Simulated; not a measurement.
The numbers below are computed, except where a source is named.
All-electron atom: the polonium ion Po42+ in [Kr] 4d6 (the NIST ground configuration).

Level of theory: scalar-relativistic Kohn-Sham, r2SCAN, spin-polarised, spherical densities, finite nucleus; open shells are filled with parallel spins first (spin-orbit coupling, left out, can overturn this in heavy ions); meta-GGA in the generalised Kohn-Sham scheme; Fermi nuclear charge, rms radius 5.5628 fm (a radial shooting solver on a logarithmic mesh with Libxc functionals).

Energy parts (eV):
| part | energy |
|---|---|
| total | -573241.45 |
| kinetic | 656257.20 |
| electron-nucleus | -1349786.53 |
| Hartree | 129144.42 |
| exchange-correlation | -8856.53 |

Orbitals (lengths in bohr, moments of r in powers of bohr; r(90%) holds 90 % of the orbital's charge):
1s up: occ. 1; eigenvalue (eV) -95239.73; <r> 0.01554; r(90%) 0.0285
1s down: occ. 1; eigenvalue (eV) -95239.72; <r> 0.01554; r(90%) 0.0285
2s up: occ. 1; eigenvalue (eV) -18798.60; <r> 0.06537; r(90%) 0.102
2s down: occ. 1; eigenvalue (eV) -18790.92; <r> 0.06536; r(90%) 0.102
2p up: occ. 3; eigenvalue (eV) -16319.03; <r> 0.05967; r(90%) 0.0974
2p down: occ. 3; eigenvalue (eV) -16312.78; <r> 0.05966; r(90%) 0.0974
3s up: occ. 1; eigenvalue (eV) -5988.121; <r> 0.1672; r(90%) 0.245
3s down: occ. 1; eigenvalue (eV) -5986.466; <r> 0.1672; r(90%) 0.245
3p up: occ. 3; eigenvalue (eV) -5276.844; <r> 0.1691; r(90%) 0.252
3p down: occ. 3; eigenvalue (eV) -5274.522; <r> 0.1690; r(90%) 0.252
3d up: occ. 5; eigenvalue (eV) -4585.671; <r> 0.1531; r(90%) 0.236
3d down: occ. 5; eigenvalue (eV) -4580.327; <r> 0.1531; r(90%) 0.236
4s up: occ. 1; eigenvalue (eV) -2643.906; <r> 0.3425; r(90%) 0.485
4s down: occ. 1; eigenvalue (eV) -2627.422; <r> 0.3428; r(90%) 0.485
4p up: occ. 3; eigenvalue (eV) -2385.328; <r> 0.3564; r(90%) 0.509
4p down: occ. 3; eigenvalue (eV) -2369.161; <r> 0.3569; r(90%) 0.509
4d up: occ. 5; eigenvalue (eV) -2110.630; <r> 0.3561; r(90%) 0.518
4d down: occ. 1; eigenvalue (eV) -2094.266; <r> 0.3566; r(90%) 0.519

The highest occupied level is 4d down at -2094.3 eV. The density falls to 0.001 e/bohr^3 at r = 0.98 bohr.

The calculation behind this took 0.17 s of wall time on one thread (processor not recorded).
